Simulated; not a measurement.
Isolated molecules relaxed with PBE0-D4/def2-TZVP; ΔE leaves out vibrations. CCSD(T)/CBS adds triple-zeta CCSD(T) − MP2 to the extrapolated MP2 energy (def2 sets, frozen cores). This one scheme is used for every species. Functionals use def2-TZVPP. HSE06 is defined as in plane-wave codes. Each species was taken in one conformer, which may not be the lowest.

`C[CH2][AlH][CH2]C` + NH₃ → `C[CH2][AlH][CH2]N` + CH₄  (substitution at a C–C bond)

```json
{"level": "BLYP-D4", "ΔE (kcal/mol)": "6.7"}
{"level": "PBE0-D4", "ΔE (kcal/mol)": "7.9"}
{"level": "PBE0", "ΔE (kcal/mol)": "7.7"}
{"level": "r2SCAN0", "ΔE (kcal/mol)": "8.0"}
{"level": "HSE06", "ΔE (kcal/mol)": "7.7"}
{"level": "HF/def2-TZVPP", "ΔE (kcal/mol)": "7.3"}
{"level": "MP2/def2-QZVPP", "ΔE (kcal/mol)": "9.1"}
{"level": "MP2/CBS(def2)", "ΔE (kcal/mol)": "9.2"}
```

What does CCSD(T)/CBS give? (Best estimate.)

The calculation gave: +8.6 kcal/mol. The listed levels differ from it by -1.9, -0.7, -0.9, -0.6, -0.9, -1.3, 0.5, 0.6 kcal/mol.

What do rigid-rotor, harmonic-oscillator terms from PBE0-D4/def2-TZVP frequencies (298.15 K, 1 bar) make of the CCSD(T)/CBS value? (An estimate is asked.)

The program gave: ΔZPE = -0.1 kcal/mol, ΔH = +8.4 kcal/mol, ΔS = -12 J/(mol·K), ΔG = +9.3 kcal/mol. Modes under 50 cm⁻¹ make the entropy rough.

Largest T1 diagnostic among the species: 0.009.

In def2-TZVPP, CCSD(T) changes the Hartree–Fock value by +1.0 kcal/mol (the triples alone add +0.0 kcal/mol) and MP2 changes it by +1.6 kcal/mol. From BLYP to BHLYP (50 % exact exchange), in def2-TZVPP and without D4, ΔE moves by +0.8 kcal/mol.

CCSD(T)/CBS has its own doubt, a few kJ/mol and more with outer-core shells, so smaller differences from it don't rank the levels.

Wall-clock times of runs on species here (4 to 16 atoms): BLYP-D4/def2-TZVPP single point (4 runs), 0.25 to 3.3 s each on 2 to 4 threads; CCSD(T)/def2-QZVPP single point (2 runs), 4.8 to 10 s each on 2 threads; MP2/def2-QZVPP single point (2 runs), 42 to 44 s each on 4 threads; CCSD(T)/def2-TZVPP single point (4 runs), 0.55 s to 17 min each on 2 to 4 threads. They ran on AMD EPYC 7R13 or Arm Neoverse V1 (where recorded). Some hosts were shared, and the program was a development build.
